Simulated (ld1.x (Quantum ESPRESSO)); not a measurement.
**Ce: TM pseudisation with LDA (PZ), fully relativistic reference atom.**

* Element: cerium (Ce)
* Generator: ld1.x (Quantum ESPRESSO) 7.5
* Type: norm-conserving Troullier–Martins (Kleinman–Bylander form)
* Functional: LDA (PZ)
* Relativity: fully relativistic
* Frozen core: [Kr]
* Valence charge: 22
* Reference configuration: 4d10 4f1 5s2 5p6 5d1 6s1.5 6p0 (charge +0.5)
* Partial waves: 5s (bound): rc 1.85 bohr; 5p (bound): rc 1.95 bohr; 4f (bound): rc 0.80 bohr; 4d (bound): rc 1.20 bohr
* Local potential: the d channel
* Core correction: none

Open shells are filled in proportion to 2j + 1 (rel_dist='average').

Occupied shells without a wave of their own: 5d, 6s. They enter only through the test configuration that unscreens the potential.

All-electron outer shells of the reference configuration (LDA (PZ), scalar-relativistic, ld1.x):

```
shell  level (eV)  outermost node (bohr)  outermost maximum (bohr)
   4s     -283.09                   0.33                      0.59
   4p     -213.49                   0.33                      0.62
   4d     -113.30                   0.31                      0.66
   5s      -43.58                   0.75                      1.37
   5p      -26.15                   0.81                      1.53
   4f       -8.47                      –                      0.71
   6s       -6.25                   1.81                      3.59
   5d       -5.86                   0.92                      2.18
   6p       -3.44                   2.14                      4.60
```

Task: Is a potential produced?

Result: No. ld1.x (Quantum ESPRESSO) 7.5 stopped with "run_pseudo: Errors in PS-KS equation": the pseudo-atom solver did not find the valence states with the expected number of nodes, which is the usual sign of a ghost state. Before that it printed "Warning: n=2, l=0 expected 1 nodes, found 2".

Time and hardware: the run behind this lasted 1.1 s of wall time on one thread (processor not recorded).
